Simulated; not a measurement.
Input:

Input:
```yaml
crystal:
  periodic: [false, false, false]
  atoms:
    - {symbol: Si, position_ang: [0.85940154, -0.21254147, 0.82318077]}
    - {symbol: H, position_ang: [1.90355144, -0.47605547, -0.29003220]}
    - {symbol: Cl, position_ang: [-0.81971605, 0.20303742, -0.66085286]}
basis:
  gaussian:
    orbitals: def2-TZVPD
hamiltonian:
  xc: {name: wB97X}
total_charge: -1
magnetization: {spin_polarized: true, initial_magnetization: 1}
```

**Question.** What final total energy does it print?

**Answer.** -750.33397 Eh (wB97X/def2-TZVPD). The basis has 98 functions.
